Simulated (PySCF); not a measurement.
Input for PySCF:
```python
from pyscf import gto, scf, dft

mol = gto.M(
    atom='''
C    -0.66527905    1.39158027   -1.26798844
Si   -0.03507884   -0.04241848   -0.15351759
C     1.43819436   -0.76993238   -1.15138511
C    -1.40188933   -1.38222373   -0.33324230
S     0.40325756    0.48763215    1.76479966
H    -0.88868398    1.07031541   -2.28394357
H    -1.56974025    1.82811284   -0.85120668
H     0.07778923    2.18330239   -1.32581044
H     1.82554760   -1.66085812   -0.66299329
H     1.16582809   -1.04088496   -2.17005435
H     2.25285442   -0.05177741   -1.20523852
H    -1.60814861   -1.63892436   -1.37095497
H    -2.33142107   -1.04009766    0.11535357
H    -1.11119842   -2.29398882    0.18299504
''',
    basis='6-31g',
    charge=-1,
    verbose=4,
)

mf = dft.RKS(mol)
mf.xc = 'm062x'
mf.kernel()
```

**Question.** What does this run give for the nuclear repulsion energy, Mulliken (on the basis functions themselves) charges in atom order, HOMO energy, number of basis functions, total energy, HOMO-LUMO gap?

**Answer.** 
```
Property                                                                                                                                                                                             Value
------------------------------------------------------------------  --------------------------------------------------------------------------------------------------------------------------------------
nuclear repulsion energy                                                                                                                                                                       288.1260 Eh
Mulliken (on the basis functions themselves) charges in atom order  C1 -0.69, Si2 0.64, C3 -0.69, C4 -0.69, S5 -0.69, H6 0.11, H7 0.13, H8 0.13, H9 0.13, H10 0.11, H11 0.13, H12 0.11, H13 0.13, H14 0.13
HOMO energy                                                                                                                                                                                       -1.61 eV
number of basis functions                                                                                                                                                                               71
total energy                                                                                                                                                                                  -807.3070 Eh
HOMO-LUMO gap                                                                                                                                                                                      8.82 eV
```
